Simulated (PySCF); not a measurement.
Job file and geometry (Å, from GFN2-xTB) of an NMR shielding run on `C[AsH][C@@H](C=C)C[AsH2]`, C5H12As2, GIAO PBE0/pcSseg-1 NMR shielding, non-relativistic, gas phase in PySCF; density fitting, a coarse starting grid and PySCF grid level 2 are the driver's defaults:

```
$ OMP_NUM_THREADS=1 python probes_run.py task.json out

{"job": {"kind": "nmr", "xc": "PBE0", "basis": "pcSseg-1"}, "charge": 0, "multiplicity": 1}
C      0.255190     2.525143     0.528626
C      0.357453     1.597937    -0.405154
C     -0.121115     0.186838    -0.283338
C      1.045855    -0.718548     0.115213
As     2.570904    -0.610269    -1.163653
As    -1.620546    -0.039551     1.032097
C     -2.269235    -1.768834     0.342120
H     -0.244118     2.321948     1.467678
H      0.657759     3.516127     0.400223
H      0.865956     1.825178    -1.341772
H     -0.488946    -0.138511    -1.268576
H      1.387454    -0.461133     1.123089
H      0.709310    -1.763043     0.129448
H      3.448403    -1.505526    -0.334654
H      3.207218     0.583122    -0.511014
H     -2.578657     0.783309     0.204705
H     -3.295716    -1.935392     0.667202
H     -1.662031    -2.581066     0.743005
H     -2.234941    -1.808480    -0.745996
```

Problem. What does the program print?

Solution. 
```
coarse grid: 70232 points
cycle   1  E = -4668.1028619175  dE = -1.176e+00  |g| = 1.020e+00  |ddm| = 4.079e+00
cycle   2  E = -4668.0897014661  dE =  1.316e-02  |g| = 8.188e-01  |ddm| = 8.845e-01
cycle   3  E = -4668.1641258960  dE = -7.442e-02  |g| = 1.811e-01  |ddm| = 6.946e-01
cycle   4  E = -4668.1705247234  dE = -6.399e-03  |g| = 6.906e-02  |ddm| = 2.465e-01
cycle   5  E = -4668.1717329484  dE = -1.208e-03  |g| = 1.508e-02  |ddm| = 7.515e-02
cycle   6  E = -4668.1717910723  dE = -5.812e-05  |g| = 3.864e-03  |ddm| = 1.603e-02
cycle   7  E = -4668.1717944622  dE = -3.390e-06  |g| = 9.647e-04  |ddm| = 4.311e-03
final grid: 146656 points
cycle   8  E = -4668.1716626165  dE = -5.994e-08  |g| = 1.358e-03  |ddm| = 4.962e-03
cycle   9  E = -4668.1716620296  dE =  5.869e-07  |g| = 2.087e-03  |ddm| = 3.320e-03
cycle  10  E = -4668.1716630680  dE = -1.038e-06  |g| = 2.505e-04  |ddm| = 1.912e-03
cycle  11  E = -4668.1716630846  dE = -1.665e-08  |g| = 3.791e-05  |ddm| = 2.815e-04
cycle  12  E = -4668.1716630849  dE = -3.274e-10  |g| = 1.217e-05  |ddm| = 5.091e-05
converged SCF energy = -4668.1716630849

GIAO shielding tensors (ppm)
atom      isotropic    diamagn.    paramagn.     s11        s22        s33       span
  0 C       64.115     255.517    -191.402    -49.133     76.814    164.664    213.797
  1 C       34.385     256.790    -222.404    -89.954     39.969    153.140    243.093
  2 C      138.947     248.754    -109.807    120.486    141.187    155.169     34.682
  3 C      159.660     249.397     -89.737    140.147    158.125    180.710     40.563
  4 As    1736.286    2874.178   -1137.892   1612.472   1660.338   1936.048    323.576
  5 As    1530.186    2875.177   -1344.990   1397.435   1535.720   1657.403    259.969
  6 C      180.283     248.355     -68.072    164.586    182.795    193.468     28.882
  7 H       26.025      32.508      -6.483     21.677     24.229     32.169     10.492
  8 H       26.263      29.100      -2.837     23.400     25.187     30.203      6.803
  9 H       25.019      31.857      -6.838     22.442     23.462     29.154      6.712
 10 H       29.040      33.689      -4.649     24.363     29.870     32.886      8.523
 11 H       29.499      32.230      -2.731     22.619     31.240     34.637     12.018
 12 H       30.048      32.831      -2.783     22.054     32.754     35.336     13.282
 13 H       28.679      28.631       0.048     21.116     24.105     40.816     19.699
 14 H       28.426      29.175      -0.750     20.384     25.872     39.021     18.637
 15 H       27.878      31.094      -3.216     20.859     24.066     38.709     17.850
 16 H       30.654      28.010       2.644     24.929     27.029     40.005     15.076
 17 H       30.723      30.288       0.435     25.706     28.665     37.797     12.091
 18 H       30.450      30.781      -0.330     24.948     28.541     37.862     12.914
```

Relativistic effects, spin–orbit coupling among them, are left out; they matter for As and for the light atoms bonded to it.

Size and cost of the density-fitted run: 227 basis functions, 97 s wall time on 1 thread of an Arm Neoverse N1, shared host; peak memory 1.1 GiB.
